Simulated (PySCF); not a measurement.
SiAt⁻: frontier orbitals

LC-ωPBE at R = 2.795 Å; Si def2-SVPD, At def2-SVPD with ECP60; scalar-relativistic core potentials (PySCF 2.14). State: ³Σ⁻ (triplet), unpaired electrons π ↑↑. Only the outer orbitals are listed, counted within each symmetry, core potentials removing the inner ones.

| spin | orbital | occ. | ε (eV) | on Si (%) | main shells (%) |
| --- | --- | --- | --- | --- | --- |
| α | 7σ | 1 | -18.95 | 4 | 96 At s |
| α | 8σ | 1 | -10.81 | 89 | 88 Si s, 10 At p |
| α | 4π | 1 | -5.06 | 14 | 86 At p, 13 Si p |
| α | 4π | 1 | -5.06 | 14 | 86 At p, 13 Si p |
| α | 9σ | 1 | -4.90 | 33 | 67 At p, 21 Si p, 10 Si s |
| α | 5π | 1 | -2.42 | 84 | 82 Si p, 13 At p |
| α | 5π | 1 | -2.42 | 84 | 82 Si p, 13 At p |
| α | 10σ | 0 | 4.66 | 15 | 85 At p, 20 Si p |
| α | 11σ | 0 | 5.58 | 64 | 48 Si s, 32 At p, 8 Si p |
| α | 6π | 0 | 5.65 | -1 | 101 At p |
| β | 7σ | 1 | -18.88 | 3 | 97 At s |
| β | 8σ | 1 | -8.63 | 73 | 72 Si s, 25 At p |
| β | 4π | 1 | -4.72 | 2 | 98 At p |
| β | 4π | 1 | -4.72 | 2 | 98 At p |
| β | 9σ | 1 | -4.41 | 43 | 56 At p, 24 Si s, 19 Si p |
| β | 10σ | 0 | 4.76 | 9 | 97 At p, 13 Si p |
| β | 5π | 0 | 5.33 | 29 | 63 At p, 28 Si p |
| β | 5π | 0 | 5.33 | 29 | 63 At p, 28 Si p |

Task: Which are the highest filled and the lowest empty level, where do they sit, and how wide is the gap?

Result: Highest filled α 5π at -2.42 eV (in %: 82 Si p, 13 At p); lowest empty α 10σ at 4.66 eV (in %: 85 At p, 20 Si p); the gap at LC-ωPBE is 7.08 eV. An empty level above zero is unbound, and its energy depends on the basis.

| Item | Value |
| --- | --- |
| bond order (Mayer) | 0.86 |
| ⟨S²⟩ | 2.013 |
| charge on Si (Mulliken, basis-dependent) | -0.44 |
| charge on Si (Löwdin, basis-dependent) | -0.46 |
| dipole moment (positive dipole points towards At; it is taken about the centre of mass and depends on that origin) | 5.13 D |

Shares are Mulliken populations and can fall outside 0 to 100 %.

Spin–orbit coupling is left out, which matters for elements this heavy, above all for dissociation energies. The state is the lowest determinant that a PBE0 search found; another state may lie lower at other levels.
